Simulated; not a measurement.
Reaction (substitution at a C–Si bond): `NC[SiH2][GeH3]` + `PS` → `NCSP` + `[SiH3][GeH3]`

Computed with an electronic-structure code on PBE0-D4/def2-TZVP structures; ΔE is electronic, products minus reactants. CCSD(T)/CBS is the MP2 limit (def2-TZVPP, def2-QZVPP) plus CCSD(T) − MP2 in def2-TZVPP, frozen cores. This one scheme is used for every species. DFT in def2-TZVPP. B3LYP here is the variant with VWN-RPA as its local correlation; programs differ in this. For Ge outer-core shells are correlated without core-valence functions, which leaves a few kJ/mol of doubt a bond. Scalar relativity is left out up to krypton. Each species was taken in one conformer, which may not be the lowest.

`NC[SiH2][GeH3]`:

Cartesian coordinates in Å:
```
N -1.070 -1.075 -1.221
C -1.298 0.252 -0.664
Si -0.405 0.442 0.990
Ge 1.934 0.076 0.726
H -1.578 -1.201 -2.087
H -0.090 -1.224 -1.426
H -1.020 1.090 -1.323
H -2.367 0.367 -0.454
H -0.941 -0.524 1.985
H -0.610 1.825 1.506
H 2.563 1.172 -0.155
H 2.666 0.077 2.078
H 2.216 -1.277 0.044
```

`PS`:

Cartesian coordinates in Å:
```
P -0.658 0.165 -0.427
S 0.935 -0.529 0.780
H 0.116 0.546 -1.554
H -0.710 1.489 0.080
H 0.317 -1.670 1.120
```

`NCSP`:

```xyz
10

N    -1.384    0.079   -0.984
C    -0.014   -0.258   -1.168
S     0.901   -0.979    0.278
P     0.770    0.674    1.567
H    -1.489    0.845   -0.332
H    -1.920   -0.708   -0.640
H     0.539    0.619   -1.501
H     0.090   -1.034   -1.929
H     2.131    0.762    1.959
H     0.377    0.000    2.751
```

`[SiH3][GeH3]`:

Cartesian coordinates in Å:
```
Si -0.920 0.756 0.151
Ge 0.903 -0.742 -0.148
H -2.121 0.247 -0.562
H -0.574 2.098 -0.389
H -1.240 0.888 1.596
H 0.558 -2.131 0.414
H 2.154 -0.222 0.579
H 1.240 -0.894 -1.641
```

```json
{"level": "PBE-D4", "ΔE (eV)": "0.04"}
{"level": "B3LYP", "ΔE (eV)": "0.09"}
```

Question: What does CCSD(T)/CBS give? (Estimate.)

Answer: The calculation gave: +0.13 eV. The listed levels differ from it by -0.09, -0.04 eV.

Largest T1 diagnostic among the species: 0.012.

From PBE to PBE0 (25 % exact exchange), in def2-TZVPP and without D4, ΔE moves by +0.04 eV.

CCSD(T)/CBS has its own doubt, a few kJ/mol and more with outer-core shells, so smaller differences from it don't rank the levels.

Wall-clock times of runs on species here (5 to 13 atoms): PBE-D4/def2-TZVPP single point (4 runs), 0.8 to 3.8 s each on 2 to 4 threads; PBE0-D4/def2-TZVPP single point (4 runs), 0.8 to 4.5 s each on 2 to 4 threads; PBE0-D4/def2-TZVP vibrational analysis (3 runs), 20 s to 3.3 min each on 2 threads; MP2/def2-QZVPP single point (3 runs), 5.5 to 33 s each on 2 to 4 threads; CCSD(T)/def2-QZVPP single point, 47 s on 2 threads; CCSD(T)/def2-TZVPP single point (4 runs), 4.2 s to 4.7 min each on 2 to 4 threads. The processor was Arm Neoverse V1 (where recorded). Some hosts were shared, and the program was a development build.
